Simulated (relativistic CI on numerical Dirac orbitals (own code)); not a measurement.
One change at a time: Hs XL

Base calculation: Dirac-Coulomb-Breit CI, separate exchange-only KLI orbitals for each configuration, QED by a radiative potential, unscaled Slater integrals.

CI space (outside the closed core [Kr] 4d10 4f14): 5s2 5p6 5d, 5s2 5p6 5f, 5s2 5p5 5d2, 5s2 5p6 5g, 5s2 5p5 5d 5f, 5s2 5p6 6s, 5s 5p6 5d2, 5s2 5p6 6p, 5s2 5p5 5d 5g, 5s 5p6 5d 5f, 5s2 5p6 6d, 5s2 5p5 5d 6s, 5p6 5d3, 5p5 5d4, 5p5 5d3 5f. Double excitations out of closed p, d and f shells are left out; levels of such configurations are missing from the list, as are those of other unlisted configurations, and high levels can miss mixing partners. These lack a partner that the ground configuration has and come out too high: 5s2 5p5 5d 5g, 5s2 5p5 5d 6s.

The lowest level and the first level of each name with at least 55 % of one term (blank where a level has no safe partner in the second run):

| Level | Base (eV) | Shift (eV) |
| --- | --- | --- |
| 5s2 5p6 5d 2D_3/2 | 0.000 | 0.000 |
| 5s2 5p6 5d 2D_5/2 | 33.339 | -0.004 |
| 5s2 5p5 5d2 4D°_1/2 | 151.391 | -0.179 |
| 5s2 5p5 5d2 4G°_9/2 | 183.652 | -0.174 |
| 5s2 5p5 5d2 2H°_11/2 | 187.288 | -0.175 |
| 5s2 5p5 5d2 2G°_9/2 | 193.981 | -0.178 |
| 5s2 5p5 5d2 2F°_5/2 | 200.902 | -0.179 |
| 5s2 5p5 5d2 2P°_1/2 | 210.535 | -0.181 |
| 5s2 5p5 5d2 4G°_11/2 | 216.821 | -0.169 |
| 5s2 5p6 5f 2F°_5/2 | 237.673 | -0.167 |
| 5s2 5p6 5f 2F°_7/2 | 247.347 | -0.164 |
| 5s2 5p6 6s 2S_1/2 | 302.140 | -0.307 |
| 5s2 5p6 6p 2P°_1/2 | 352.571 | -0.340 |
| 5s2 5p5 5d 5f 4G_5/2 | 370.932 | -0.335 |
| 5s2 5p5 5d 5f 4D_1/2 | 380.457 | -0.337 |
| 5s2 5p5 5d 5f 4I_13/2 | 391.032 | -0.333 |

At this charge energies of transitions that change n are usually good to better than 1 %, and those within a shell (Δn = 0) to a few per cent.

Problem. One thing was changed in a second run, which moved the levels as shown. Which?
A. Breit term removed
B. QED terms removed
C. configuration mixing switched off
D. one mean potential for all configurations

Solution. D. One mean potential for all configurations. One potential for all configurations removes the relaxation of the orbitals, which moves whole configurations and changes the integrals a little.

LS names give the leading component of a level, which can be under half, so a name can repeat, a term be missing and a line seem to break the LS rules.

Time and hardware: of two timed runs behind this, the shorter needed 1.3 s of wall time and the longer 2.1 s, on one thread of Arm Neoverse V1. The hosts were shared with other jobs, which can slow a run.
